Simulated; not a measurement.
CH7AlSi2, SMILES `[SiH3][CH]1[AlH][SiH2]1`. The species carries charge 0 and has multiplicity 1.

Z-matrix (Å, degrees):
```
Si
Al 1 2.577
C 1 1.811 2 51.7
H 1 1.487 2 130.6 3 103.9
H 1 1.483 2 113.4 3 -105.9
H 1 1.588 2 47.3 3 164.6
Si 2 2.324 1 78.1 3 -45.0
H 2 1.576 1 121.4 3 127.3
H 3 1.087 1 117.6 2 -139.4
H 7 1.487 2 116.6 1 137.8
H 7 1.490 2 131.8 1 -60.5
```

Q: List the harmonic frequencies (cm⁻¹, unscaled) at PBE0-D4/def2-TZVP. (An estimate is asked.)

A: The calculation gave: 159, 289, 331, 367, 424, 446, 470, 497, 555, 602, 668, 699, 719, 788, 826, 845, 933, 964, 970, 1217, 1756, 1952, 2188, 2210, 2219, 2244, 3168.

Q: Is this a minimum?

A: Yes, all 27 modes are real.

Q: Give the ideal-gas thermochemistry at 298.15 K and 1 bar (rigid rotor, harmonic oscillator; point group C1, symmetry number 1).

A: Zero-point energy 170.5 kJ/mol; H(298) − E = 190.6 kJ/mol; entropy 330.3 J/(mol·K), of which translation 166.6, rotation 112.1, vibration 51.7; G(298) − E = 92.1 kJ/mol.

Wall times of runs on this molecule (11 atoms): PBE0-D4/def2-TZVP relaxation, 49 s; PBE0-D4/def2-TZVP vibrational analysis, 4.3 min. They ran on 2 threads of Arm Neoverse V1. The hosts were shared, and the program was a development build.
